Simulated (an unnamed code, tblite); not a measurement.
Forces on the cluster TaC₈⁺ at its PBE-D4/def2-SVP geometry. The state is a singlet with charge 1.

In the def2 sets Ta takes a core potential; there is no spin–orbit coupling. The xTB rows come from tblite. The restricted singlet is unstable towards broken spin symmetry in Hartree–Fock (as tested in another run); at PBE-D4/def2-TZVP this wasn't settled. At PBE-D4/def2-TZVP an occupied level lies above an empty one. Another isomer (singlet) lies 1.40 eV lower at PBE0-D4/def2-TZVP; other spin states weren't run for this one.

GFN1-xTB (tblite), largest force 3.82 eV/Å:

```xyz
9
positions Å, forces eV/Å
Ta   -0.953    1.405    2.734    0.423    0.773    2.287
C     1.546   -1.241   -1.836   -1.109    0.545    0.455
C    -0.960   -0.223   -1.350    0.820    0.012    0.701
C     1.339   -0.666   -0.562    0.391    0.723    2.138
C    -1.202    0.774    0.946   -0.821   -1.146   -3.552
C     1.184   -0.129    0.658   -0.802   -0.597   -2.164
C     0.235    0.465    1.361    0.433    0.044    0.469
C     0.292   -0.735   -1.600   -0.278   -0.305   -0.993
C    -1.481    0.349   -0.351    0.943   -0.050    0.659
```

GFN2-xTB (tblite), largest force 5.74 eV/Å:

```
Ta -1.119 2.399 5.087
C 0.124 -0.070 -0.073
C 0.851 0.047 0.815
C -0.290 0.298 0.508
C 0.847 -1.799 -3.808
C -1.692 0.470 -0.224
C 1.077 -1.526 -2.933
C -0.677 0.228 0.015
C 0.879 -0.048 0.612
```

PBE-D4/def2-TZVP (unnamed code), largest force 3.08 eV/Å:

```
Ta 0.983 -0.877 -1.384
C -1.247 0.604 0.486
C 0.344 0.119 0.574
C 1.036 0.773 2.796
C -1.622 -0.051 -1.473
C 0.024 -0.943 -2.349
C 0.512 0.747 2.297
C -0.738 -0.244 -1.218
C 0.709 -0.129 0.270
```

Wall times with 9 atoms in the input: PBE-D4/def2-TZVP single point in the unnamed code, 12 s on 4 threads on Arm Neoverse V1. The hosts were shared with other jobs. The unnamed code was a development build.
